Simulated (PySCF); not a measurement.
C₄H₁₁B, singlet, geometry from GFN2-xTB; M062X/6-31G, IEF-PCM(toluene) run with PySCF.

Input for PySCF:
```python
from pyscf import gto, scf, dft, solvent

mol = gto.Mole()
mol.atom = '''
    B    -0.497714    0.858757    0.635823
    H    -1.370885    0.898104    1.418888
    C     0.528815    2.042876    0.531530
    H     1.524026    1.693779    0.807751
    H     0.294693    2.894363    1.165410
    H     0.622654    2.405376   -0.491233
    C    -0.411011   -0.401250   -0.321738
    C    -0.781529   -1.715420    0.381536
    C     0.911329   -0.582278   -1.073734
    H    -1.190656   -0.224883   -1.079831
    H    -0.818180   -2.539234   -0.329919
    H    -0.040507   -1.956684    1.140953
    H    -1.751467   -1.635104    0.865841
    H     1.152780    0.302098   -1.657661
    H     0.856624   -1.432807   -1.752097
    H     1.723867   -0.762357   -0.372783
'''
mol.basis = '6-31g'
mol.charge = 0
mol.spin = 0
mol.verbose = 4
mol.build()

mf = dft.RKS(mol)
mf.xc = 'm062x'
mf = mf.PCM()
mf.with_solvent.method = 'IEF-PCM'
mf.with_solvent.eps = 2.3741
mf.with_solvent.vdw_scale = 1.4
mf.kernel()
mf.analyze()
```

Output, abridged:

```
PySCF version 2.14.0

[INPUT] verbose = 4
[INPUT] num. atoms = 16
[INPUT] num. electrons = 40
[INPUT] charge = 0
[INPUT] spin (= nelec alpha-beta = 2S) = 0
[INPUT] symmetry False subgroup None
[INPUT] Mole.unit = angstrom
[INPUT] Symbol           X                Y                Z      unit          X                Y                Z       unit  Magmom
[...]
nuclear repulsion = 170.467040443098
number of shells = 47
number of NR pGTOs = 154
number of NR cGTOs = 67
basis = 6-31g
ecp = {}

******** <class 'pyscf.solvent._attach_solvent.PCMRKS'> ********
method = PCMRKS
initial guess = minao
damping factor = 0
level_shift factor = 0
DIIS = <class 'pyscf.scf.diis.CDIIS'>
diis_start_cycle = 1
diis_space = 8
diis_damp = 0
SCF conv_tol = 1e-09
SCF conv_tol_grad = None
SCF max_cycles = 50
direct_scf = True
direct_scf_tol = 1e-13
XC library pyscf.dft.libxc version 7.1.2
    S. Lehtola, C. Steigemann, M. J. T. Oliveira, and M. A. L. Marques,  SoftwareX 7, 1–5 (2018)
XC functionals = m062x
    Y. Zhao and D. G. Truhlar,  Theor. Chem. Acc. 120, 215 (2008)
    Y. Zhao and D. G. Truhlar,  Theor. Chem. Acc. 120, 215 (2008)
radial grids:
    Treutler-Ahlrichs [JCP 102, 346 (1995); DOI:10.1063/1.469408] (M4) radial grids

becke partition: Becke, JCP 88, 2547 (1988); DOI:10.1063/1.454033
pruning grids: <function nwchem_prune>
grids dens level: 3
symmetrized grids: False
atomic radii adjust function: <function treutler_atomic_radii_adjust>
small_rho_cutoff = 0
******** <class 'pyscf.solvent.pcm.PCM'> (In testing) ********

WARN: PCM is an experimental feature. It is still in testing.
Features and APIs may be changed in the future.

lebedev_order = 29 (302 grids per sphere)
eps = 2.3741
frozen = False
Set gradient conv threshold to 3.16228e-05
Initial guess from minao.
tot grids = 178408
PCM E_diel = -4.85903087325822e-05
Solvent Energy = -4.85903087325822e-05
init E= -184.176302697113
[...]
PCM E_diel = -0.00046394993952762
Solvent Energy = -0.00046394993952762
cycle= 1 E= -183.715234829789  delta_E= 0.461  |g|= 0.333  |ddm|= 3.14
[...]
PCM E_diel = -0.000332227420749012
Solvent Energy = -0.000332227420749012
cycle= 2 E= -183.731723312621  delta_E= -0.0165  |g|= 0.245  |ddm|= 0.516
[...]
PCM E_diel = -0.00030077294379802
Solvent Energy = -0.00030077294379802
cycle= 3 E= -183.747728881989  delta_E= -0.016  |g|= 0.0268  |ddm|= 0.247
[...]
PCM E_diel = -0.000302361459580277
Solvent Energy = -0.000302361459580277
cycle= 4 E= -183.74794548054  delta_E= -0.000217  |g|= 0.00605  |ddm|= 0.038
[...]
PCM E_diel = -0.000300778424007636
Solvent Energy = -0.000300778424007636
cycle= 5 E= -183.747956129536  delta_E= -1.06e-05  |g|= 0.00161  |ddm|= 0.00782
[...]
PCM E_diel = -0.000300953389975404
Solvent Energy = -0.000300953389975404
cycle= 6 E= -183.747956830468  delta_E= -7.01e-07  |g|= 0.000409  |ddm|= 0.00212
[...]
PCM E_diel = -0.000300838838298097
Solvent Energy = -0.000300838838298097
cycle= 7 E= -183.747956885285  delta_E= -5.48e-08  |g|= 4.25e-05  |ddm|= 0.000613
[...]
PCM E_diel = -0.000300879155717528
Solvent Energy = -0.000300879155717528
cycle= 8 E= -183.74795688647  delta_E= -1.18e-09  |g|= 1.2e-05  |ddm|= 0.000124
[...]
PCM E_diel = -0.000300876642148302
Solvent Energy = -0.000300876642148302
cycle= 9 E= -183.747956886531  delta_E= -6.14e-11  |g|= 6.09e-06  |ddm|= 2.37e-05
[...]
PCM E_diel = -0.000300874554345193
Solvent Energy = -0.000300874554345193
Extra cycle  E= -183.74795688654  delta_E= -8.41e-12  |g|= 5.2e-06  |ddm|= 1.08e-05
converged SCF energy = -183.74795688654
**** SCF Summaries ****
Total Energy =                        -183.747956886539612
Nuclear Repulsion Energy =             170.467040443098256
One-electron Energy =                 -582.536459238789121
Two-electron Energy =                  228.321762783705623
Two-electron Coulomb Energy =          258.140326342194385
DFT Exchange-Correlation Energy =      -29.818563558488751
HOMO-LUMO gap [eV] =                     9.658949721793601
**** MO energy ****
[...]
 ** Mulliken pop on meta-lowdin orthogonal AOs  **
 ** Mulliken pop  **
 ** Mulliken atomic charges  **
charge of    0B =      0.13761
charge of    1H =     -0.00011
charge of    2C =     -0.43253
charge of    3H =      0.12892
charge of    4H =      0.11176
charge of    5H =      0.12379
charge of    6C =     -0.15484
charge of    7C =     -0.31177
charge of    8C =     -0.31686
charge of    9H =      0.11220
charge of   10H =      0.09991
charge of   11H =      0.09863
charge of   12H =      0.10472
charge of   13H =      0.10088
charge of   14H =      0.09980
charge of   15H =      0.09788
Dipole moment(X, Y, Z, Debye):  0.28214,  0.08901, -0.36369
```
